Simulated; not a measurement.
Consider the redistribution: `CO[Si](C)(O)Cl` + `C=CB(C)Cl` → `C=C[Si](O)(Cl)OC` + `CB(C)Cl`.

Gas-phase electronic energies from the program, PBE0-D4/def2-TZVP geometries. CCSD(T)/CBS is the MP2 limit (def2-TZVPP, def2-QZVPP) plus CCSD(T) − MP2 in def2-TZVPP, frozen cores. DFT in def2-TZVPP. B3LYP here is the variant with VWN-RPA as its local correlation; programs differ in this. One conformer a species, not always the lowest.

`CO[Si](C)(O)Cl`:

```xyz
13

C    -1.312   -1.425   -0.650
O    -1.094   -0.043   -0.484
Si    0.032    0.653    0.464
C     1.761    0.444   -0.134
O    -0.292    2.244    0.545
Cl   -0.138   -0.209    2.339
H    -1.471   -1.920    0.313
H    -0.468   -1.904   -1.157
H    -2.204   -1.556   -1.265
H     2.464    0.921    0.552
H     2.022   -0.614   -0.206
H     1.874    0.899   -1.120
H    -1.176    2.509    0.804
```

`C=CB(C)Cl`:

```xyz
11

C     1.680   -1.137   -0.635
C     0.413   -0.828   -0.352
B    -0.058    0.551    0.166
C    -1.544    0.875    0.504
Cl    1.149    1.819    0.439
H     2.475   -0.408   -0.510
H     1.970   -2.118   -1.002
H    -0.342   -1.598   -0.500
H    -2.249    0.215   -0.006
H    -1.683    0.714    1.582
H    -1.811    1.916    0.314
```

`C=C[Si](O)(Cl)OC`:

Cartesian coordinates in Å:
```
C 1.349 1.235 1.517
C 0.155 0.670 1.370
Si -0.741 0.505 -0.230
O -2.240 1.100 -0.042
Cl 0.290 1.538 -1.691
O -0.886 -1.037 -0.731
C 0.181 -1.868 -1.132
H 1.876 1.678 0.677
H 1.846 1.285 2.481
H -0.330 0.246 2.248
H -2.873 0.946 -0.745
H 0.925 -1.974 -0.335
H -0.227 -2.853 -1.363
H 0.675 -1.470 -2.024
```

`CB(C)Cl`:

Cartesian coordinates in Å:
```
C 0.614 -0.481 1.151
B -0.315 0.355 0.222
C -0.364 0.199 -1.327
Cl -1.380 1.555 0.972
H 1.517 -0.825 0.641
H 0.057 -1.386 1.432
H 0.882 0.023 2.080
H -1.321 0.477 -1.771
H 0.388 0.885 -1.743
H -0.078 -0.803 -1.657
```

```json
{"level": "r2SCAN-D4", "ΔE (kJ/mol)": "15.9"}
{"level": "B3LYP-D4", "ΔE (kJ/mol)": "15.3"}
{"level": "r2SCAN", "ΔE (kJ/mol)": "16.3"}
{"level": "PBE0", "ΔE (kJ/mol)": "16.1"}
{"level": "HF/def2-TZVPP", "ΔE (kJ/mol)": "15.9"}
{"level": "SCS-MP2/def2-TZVPP", "ΔE (kJ/mol)": "15.2"}
{"level": "HF/CBS(def2)", "ΔE (kJ/mol)": "15.9"}
{"level": "MP2/CBS(def2)", "ΔE (kJ/mol)": "15.7"}
```

What does CCSD(T)/CBS give? (An estimate is asked.)

Computed: +14.8 kJ/mol. The listed levels differ from it by 1.1, 0.5, 1.5, 1.3, 1.1, 0.4, 1.1, 0.9 kJ/mol.

Largest T1 diagnostic among the species: 0.011.

CCSD(T)/CBS has its own doubt, a few kJ/mol and more with outer-core shells, so smaller differences from it don't rank the levels.

Wall-clock times of runs on species here (10 to 14 atoms): PBE0-D4/def2-TZVPP single point (4 runs), 1.9 to 3.6 s each on 2 to 4 threads, plus one NVIDIA H100 GPU for 2 of the runs; r2SCAN-D4/def2-TZVPP single point (4 runs), 3.5 to 6 s each on 2 to 4 threads, plus one NVIDIA H100 GPU for 2 of the runs; CCSD(T)/def2-TZVPP single point (4 runs), 8.5 s to 1.8 min each on 2 to 4 threads, plus one NVIDIA H100 GPU for 2 of the runs; PBE0-D4/def2-TZVP vibrational analysis (2 runs), 86 s to 2 min each on 4 threads. They ran on various AMD EPYC and Arm Neoverse processors. The hosts and some GPUs were shared, so the times are rough. The program was a development build.
